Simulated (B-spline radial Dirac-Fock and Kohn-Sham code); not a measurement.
# 6p1/2 photoionisation of Th⁴⁺ near threshold

System: thorium as Th⁴⁺, [Xe] 4f14 5d10 6s2 6p6. The computed 6p1/2 threshold is 66.48 eV; without correlation, outer thresholds are uncertain by 1 to 2 eV.

These are calculated numbers from an atomic code on a B-spline grid; the model is a relativistic central-field model (Hartree-Slater potential of the initial state, Latter tail, multipole expansion of the photon field, Dirac-Fock thresholds). Interchannel coupling and autoionising resonances are not included, so magnitudes near threshold are approximate.

| kinetic energy (eV) | σ (Mb) | β |
| --- | --- | --- |
| 1.5 | 0.878 | 1.95 |
| 1.9 | 0.862 | 1.95 |
| 2.3 | 0.844 | 1.94 |
| 2.9 | 0.821 | 1.93 |
| 3.7 | 0.794 | 1.91 |
| 4.6 | 0.762 | 1.89 |
| 5.7 | 0.723 | 1.87 |
| 7.2 | 0.679 | 1.85 |
| 9.0 | 0.627 | 1.82 |
| 11.2 | 0.570 | 1.78 |
| 14.0 | 0.511 | 1.74 |
| 17.5 | 0.452 | 1.68 |
| 21.9 | 0.381 | 1.61 |
| 27.4 | 0.313 | 1.52 |
| 34.2 | 0.248 | 1.41 |
| 42.8 | 0.190 | 1.27 |
| 53.5 | 0.142 | 1.11 |
| 66.9 | 0.103 | 0.92 |
| 83.7 | 0.0735 | 0.71 |
| 104.7 | 0.0519 | 0.50 |
| 130.9 | 0.0365 | 0.30 |
| 163.6 | 0.0256 | 0.12 |
| 204.6 | 0.0181 | 0.01 |
| 255.8 | 0.0132 | 0.00 |
| 319.9 | 0.00988 | 0.11 |
| 400.0 | 0.00763 | 0.33 |

The cross section shows no minimum in this range. It is largest at the lowest energy, 0.878 Mb. β ranges from 0.00 (at 255.8 eV) to 1.95.
